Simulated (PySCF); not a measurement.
Compound: (HCd-mu-OMe)2, C2H8Cd2O2 (singlet state).
Geometry (PBE0-D3(BJ)/def2-SVP, Å), atoms numbered from 1 in this order:
```xyz
14
C2H8Cd2O2 angstrom
Cd     0.4000   -0.4550    1.5812
H      0.8339   -0.9250    3.1209
O     -1.2613   -0.3653    0.2141
C     -2.5789   -0.7495    0.4607
Cd    -0.4105    0.4757   -1.5810
H     -0.8334    0.9141   -3.1324
O      1.2412    0.4248   -0.2027
C      2.5785    0.7343   -0.4478
H     -3.2348   -0.5364   -0.4038
H     -2.6665   -1.8342    0.6685
H     -3.0139   -0.2171    1.3292
H      3.1947   -0.1683   -0.6330
H      3.0395    1.2712    0.4033
H      2.6920    1.3868   -1.3338
```

The calculation used PySCF 2.14.0, PBE0-D3(BJ)/def2-SVP geometry optimisation, gas phase, def2 core potentials past Kr.

(1) Which atoms are bound to Cd1, and at what distances?

(2) List the angles at Cd1.

(3) What is the shape at Cd1?

(4) What are the other bond lengths?

(5) Give some angles away from the centre.

(6) What are the rotational constants (commonest isotopes, rigid rotor)?

Answers

(1) 3 atoms: H2 1.667 Å, O3 2.153 Å, O7 2.160 Å. The nearest atom not counted as bound is C4, at 3.20 Å (others tie with it).

(2) 
| angle | degrees | distance of the outer atoms (Å) |
| --- | --- | --- |
| H2–Cd1–O3 | 143.0 | 3.63 |
| H2–Cd1–O7 | 140.9 | 3.61 |
| O3–Cd1–O7 | 76.1 | 2.66 |

(3) Planar: angles 143.0°, 140.9° and 76.1°, sum 360.0°, 0.00 Å off the plane of its three neighbours.

(4) O3–C4, O7–C8 1.394 Å; C4–H9 and 5 like bonds 1.107 Å.

(5) Cd1–O3–C4 127.2°, Cd1–O3–Cd5 103.9°, C4–O3–Cd5 128.8°.

(6) A = 1702, B = 737.3, C = 517.9 MHz: an asymmetric top.

Charge 0, singlet. No frequency check.

On an Arm Neoverse V1 with one thread, no GPU (shared host), this took 5.9 min wall and 0.62 GiB of memory at its peak. This is the geometry optimisation.
